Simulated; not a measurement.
Q: The table gives one normalised radial function P(r) = r R(r) of Np+ in [Rn] 5f4 6d1 7s1 (r in bohr). Calculated with a radial shooting solver on a logarithmic mesh with Libxc functionals: scalar-relativistic Kohn-Sham, LDA (Slater exchange, Perdew-Wang correlation), spin-polarised, spherical densities, point nucleus; open shells are filled with parallel spins first (spin-orbit coupling, left out, can overturn this in heavy ions).

| r | P |
|---|---|
| 0.0005377 | 0.0469 |
| 0.0008689 | 0.0642 |
| 0.001393 | 0.0852 |
| 0.002251 | 0.1088 |
| 0.003609 | 0.1287 |
| 0.005833 | 0.1320 |
| 0.009426 | 0.0956 |
| 0.01511 | -0.0007 |
| 0.02442 | -0.1408 |
| 0.03947 | -0.1938 |
| 0.06327 | 0.0122 |
| 0.1023 | 0.2796 |
| 0.1639 | -0.0315 |
| 0.2649 | -0.3732 |
| 0.4282 | 0.3720 |
| 0.6864 | 0.2639 |
| 1.109 | -0.9012 |
| 1.793 | -0.7368 |
| 2.874 | -0.1492 |
| 4.645 | -0.0061 |
| 7.446 | 0.0000 |
| 12.03 | 0.0000 |

Which n and l does it have? It may be an empty orbital.

A: n = 6, l = 0: the number of nodes gives n - l - 1 = 5, the rise at small r (about r^(l+1), flatter next to the nucleus through relativity) gives l, and the extent must fit the shell. The curve is that of 6s up; the table hardly tells the two spins apart. 6s up: eigenvalue -57.243 eV, 5 radial nodes at r = 0.0151, 0.0622, 0.160, 0.352, 0.762 bohr, <r> = 1.43 bohr, 90 % of the charge inside 2.03 bohr.

The run behind this took 0.4 s of wall time on one thread (processor not recorded).
